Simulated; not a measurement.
`N=C(F)[SiH2][GeH3]` + `CO[SiH2]N` → `CO[SiH2][NH][GeH3]` + `N=C(F)[SiH3]`  (cleavage of the Ge–Si bond)

Program: an electronic-structure code. Geometries: PBE0-D4/def2-TZVP. ΔE: electronic, gas phase. CCSD(T)/CBS is the MP2 limit (def2-TZVPP, def2-QZVPP) plus CCSD(T) − MP2 in def2-TZVPP, frozen cores. This one scheme is used for every species. DFT in def2-TZVPP. B3LYP here is the variant with VWN-RPA as its local correlation; programs differ in this. For Ge outer-core shells are correlated without core-valence functions, which leaves a few kJ/mol of doubt a bond. Scalar relativity is left out up to krypton. One conformer a species, not always the lowest.

**Question.** Is it downhill or uphill in electronic energy at CCSD(T)/CBS, and by how much? (Best estimate.)

**Answer.** The program gave: Uphill: ΔE = +12.1 kJ/mol.

**Question.** What do these levels give: B3LYP-D4, B2PLYP, r2SCAN, B3LYP, CCSD(T)/def2-TZVPP, SCS-MP2/def2-QZVPP? (Estimate.)

**Answer.** The calculation gave: B3LYP-D4 14.9, B2PLYP 10.9, r2SCAN 20.5, B3LYP 16.4, CCSD(T)/def2-TZVPP 8.1, SCS-MP2/def2-QZVPP 2.0 kJ/mol.

Largest T1 diagnostic among the species: 0.014.

In def2-TZVPP, CCSD(T) changes the Hartree–Fock value by +12.7 kJ/mol (the triples alone add +1.0 kJ/mol) and MP2 changes it by +9.7 kJ/mol. From PBE to PBE0 (25 % exact exchange), in def2-TZVPP and without D4, ΔE moves by −4.6 kJ/mol.

Wall-clock times of runs on species here (8 to 14 atoms): PBE0-D4/def2-TZVPP single point (4 runs), 2.2 to 15 s each on 2 to 4 threads, plus one NVIDIA H100 GPU for one of the runs; PBE0-D4/def2-TZVP vibrational analysis (2 runs), 77 s to 2.4 min each on 2 to 4 threads. They ran on various AMD EPYC, Arm Neoverse and Intel Xeon processors. The hosts and some GPUs were shared with other jobs. The program was a development build.
